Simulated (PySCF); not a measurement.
Magnetic shielding above rings: a mixed set.

Probes without a nucleus sit at each ring's centroid and 1 Å off its mean plane on both sides; NICS is minus the shielding there, NICSzz its component along the normal. Level: GIAO PBE0/pcSseg-1 (PySCF, non-relativistic, gas phase) on the GFN2-xTB geometries, one conformer each. Atom numbers follow the mapped SMILES.

Question: Order these rings by mean NICS(1)zz, lowest (most negative) first (ppm).
A. ring C3–C6–C7 in `[CH:1]#[C:2][C@@:3]1([CH:4]=[CH2:5])[CH2:6][C:7]1=[CH2:8]`
B. ring C2–C3–C4–S5–O8 in `[CH3:1][C@H:2]1[CH2:3][CH2:4][S:5](=[O:6])(=[O:7])[O:8]1`
C. ring C2–C3–C4–C6–C7–C8 in `[OH:1][c:2]1[cH:3][c:4]([F:5])[cH:6][cH:7][c:8]1[F:9]`
D. ring C2–C3–C8–O9–C10 in `[F:1][C:2]1=[C:3]([C:4]([F:5])([F:6])[F:7])[CH2:8][O:9][CH2:10]1`
E. ring C2–C3–C4–C10 in `[F:1][C@H:2]1[CH:3]=[C:4]([O:5][C:6]([F:7])([F:8])[F:9])[CH2:10]1`
F. ring C5–N6–C7–O8–N9 in `[CH3:1][S:2](=[O:3])(=[O:4])[c:5]1[n:6][cH:7][o:8][n:9]1`
G. ring C2–C3–C4–C5–C7–C8 in `[F:1][c:2]1[cH:3][cH:4][c:5]([F:6])[cH:7][cH:8]1`

Answer: F (-29.6), G (-27.5), C (-25.2), A (-19.8), B (-5.4), D (-2.0), E (0.3).

| SMILES | ring | NICS(0) | NICS(1) | NICS(1)zz | HOMA | rms pucker (Å) | ring atoms with four or more neighbours |
| --- | --- | --- | --- | --- | --- | --- | --- |
| CS(=O)(=O)c1ncon1 | 5-membered ring with 2 N and O; formal bonds all aromatic | -13.0 | -11.7 | -29.6 | 0.69 | 0.00 | 0 |
| Fc1ccc(F)cc1 | 6-membered carbocycle; formal bonds all aromatic | -11.7 | -11.4 | -27.5 | 1.00 | 0.00 | 0 |
| Oc1cc(F)ccc1F | 6-membered carbocycle; formal bonds all aromatic | -12.5 | -11.1 | -25.2 | 0.99 | 0.00 | 0 |
| C#C[C@@]1(C=C)CC1=C | 3-membered carbocycle; formal bonds all single | -30.9 | -7.3 | -19.8 | – | 0.00 | 2 |
| C[C@H]1CCS(=O)(=O)O1 | 5-membered ring with O and S; formal bonds all single | -7.2 | -3.2 | -5.4 | – | 0.18 | 4 |
| FC1=C(C(F)(F)F)COC1 | 5-membered ring with O; formal bonds 1 double, 4 single | -6.2 | -2.0 | -2.0 | – | 0.00 | 2 |
| F[C@H]1C=C(OC(F)(F)F)C1 | 4-membered carbocycle; formal bonds 1 double, 3 single | -5.5 | -3.0 | 0.3 | – | 0.01 | 2 |

NICS(0) gives another order. The isotropic NICS(1) gives another order. HOMA uses Krygowski's 1993 parameters; it is left out where a ring has a four-coordinate atom, a triple bond, no multiple bond or a kind of bond without parameters. NICS(1) and NICS(1)zz are means over the two faces.

Time and hardware: 7 timed runs behind this (PBE0/pcSseg-1 NMR shielding; inputs of 12 to 16 atoms) took 14 to 44 s of wall time each (median 29 s), on one thread of various AMD EPYC, Arm Neoverse and Intel Xeon processors (where recorded). Some hosts were shared, so the times are rough.
